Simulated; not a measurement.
Reactions of CH$_{4}$BClN$_{2}$, SMILES `N=CNBCl`.

Program: an electronic-structure code. Geometries: PBE0-D4/def2-TZVP. ΔE: electronic, gas phase. CBS: MP2 limit from def2 TZ/QZ plus the TZ coupled-cluster correction, frozen cores. This one scheme is used for every species. Functionals use def2-TZVPP. B3LYP here is the variant with VWN-RPA as its local correlation; programs differ in this. def2 core potentials past Kr. For Se, Sn outer-core shells are correlated without core-valence functions, which leaves a few kJ/mol of doubt a bond. Scalar relativity is left out up to krypton. One conformer a species, not always the lowest.

```
                                               reaction  B3LYP-D4 (kcal/mol)  ωB97M-V (kcal/mol)  PBE0-D4 (kcal/mol)
                      `N=CNBCl` + H₂S → `N=CS` + `NBCl`                 -3.1                -3.1                -3.4
           `N=CNBCl` + `CC[SeH]` → `CC[Se]C=N` + `NBCl`                 -4.6                -3.9                -4.4
        `N=CNBCl` + `C=C(F)CS` → `C=C(F)BCl` + `N=CNCS`                 23.9                25.0                23.8
`N=CNBCl` + `C[CH2][SnH3]` → `ClB[CH2][SnH3]` + `CNC=N`                 20.5                20.7                19.5
```

Give the CCSD(T)/CBS values in the same order. (Estimate.)

The program gave: -3.2, -5.2, 25.0, 20.6 kcal/mol.

Largest T1 diagnostic: 0.014, for `N=CS`.

Wall times of runs on species here (3 to 12 atoms): PBE0-D4/def2-TZVPP single point (12 runs), 0.25 to 4.1 s each; CCSD(T)/def2-TZVPP single point (12 runs), 0.3 s to 4.8 min each. They ran on 2 to 4 threads of various AMD EPYC and Arm Neoverse processors (where recorded). Some hosts were shared with other jobs. The program was a development build.
